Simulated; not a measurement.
The gradient vanishes at this geometry of TiCl2(OH).

```xyz
5

Ti    -0.4619    -0.0005     0.0010
Cl    -1.5500    -1.9294     0.0027
Cl    -1.5523     1.9296     0.0027
O      1.3112     0.0161    -0.0022
H      2.2526    -0.2004    -0.0042
```
Charge 0, spin multiplicity 2.

### Question
Minimum or saddle, according to PBE/def2-TZVP, unrestricted?

### Answer
Minimum. Vibrational wavenumbers (cm⁻¹): 69, 79, 104, 145, 318, 380 (the lowest ones). At this point <S²> = 0.75. The multiplicity was held at 2; other spin states were not compared, and one may lie lower.
